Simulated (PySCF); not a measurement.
Core levels of PtCpBr(PH3) ([PH3]->[Pt+]1234([Br])<-[cH]5[cH]->1[cH]->2[cH-]->3[cH]->45, C5H8BrPPt)

Geometry:
| atom | x (Å) | y (Å) | z (Å) |
| --- | --- | --- | --- |
| Pt1 | 0.238 | -0.265 | -0.658 |
| C2 | -0.734 | -0.111 | 1.343 |
| C3 | -0.172 | 1.239 | 1.429 |
| C4 | 1.194 | 1.128 | 1.331 |
| C5 | 1.528 | -0.293 | 1.215 |
| C6 | 0.346 | -1.050 | 1.415 |
| H7 | -1.787 | -0.355 | 1.486 |
| H8 | -0.754 | 2.159 | 1.452 |
| H9 | 1.912 | 1.943 | 1.253 |
| H10 | 2.539 | -0.694 | 1.159 |
| H11 | 0.269 | -2.131 | 1.510 |
| Br12 | 1.961 | -0.270 | -2.405 |
| P13 | -1.301 | -0.311 | -2.252 |
| H14 | -0.862 | -0.041 | -3.571 |
| H15 | -2.425 | 0.552 | -2.171 |
| H16 | -1.987 | -1.535 | -2.468 |

Calculated values (PySCF integrals, density fitting): core levels, PBE0/pcSseg-1 (x2c-TZVPall-2c with s functions decontracted on Br, x2c-TZVPall-2c with s functions decontracted on Pt, pcSseg-1 with s functions decontracted on P), isolated molecule, finite nuclei, PBE0-D3(BJ)/def2-SVP geometry.

Spinor energies are not binding energies: they lack relaxation and carry the functional's self-interaction error, while the splittings of deep shells compare well with spectra.

(1) List the spinor energies −ε of Pt1 between 25 eV and 9 keV with their spin–orbit splittings (spin–orbit X2C-1e with SNSO screening).

(2) List the spinor energies −ε of Br12 between 25 eV and 9 keV with their spin–orbit splittings (2c X2C, spin–orbit coupling included (SNSO)).

Answers

(1) 
| shell | −ε (eV) | splitting (eV) |
| --- | --- | --- |
| 3s | 3256.6 |  |
| 3p1/2 | 2997.1 | 380.92 |
| 3p3/2 | 2616.2 |  |
| 3d3/2 | 2185.9 | 81.83 |
| 3d5/2 | 2104.1 |  |
| 4s | 709.2 |  |
| 4p1/2 | 598.8 | 91.06 |
| 4p3/2 | 507.8 |  |
| 4d3/2 | 327.0 | 17.16 |
| 4d5/2 | 309.8 |  |
| 4f5/2 | 77.22 | 3.40 |
| 4f7/2 | 73.82 |  |
| 5s | 107.23 |  |
| 5p1/2 | 71.47 | 15.13 |
| 5p3/2 | 56.33 |  |

(2) 
```tsv
shell	−ε (eV)	splitting (eV)
2s	1753.4	
2p1/2	1577.0	47.25
2p3/2	1529.7	
3s	245.57	
3p1/2	183.84	6.92
3p3/2	176.91	
3d3/2	69.89	1.06
3d5/2	68.83
```

The PySCF run behind this (16 atoms in its input) took 22 min on one thread of Arm Neoverse V2, with a peak memory of 2.8 GiB. The host was shared with other jobs, which can slow a run.
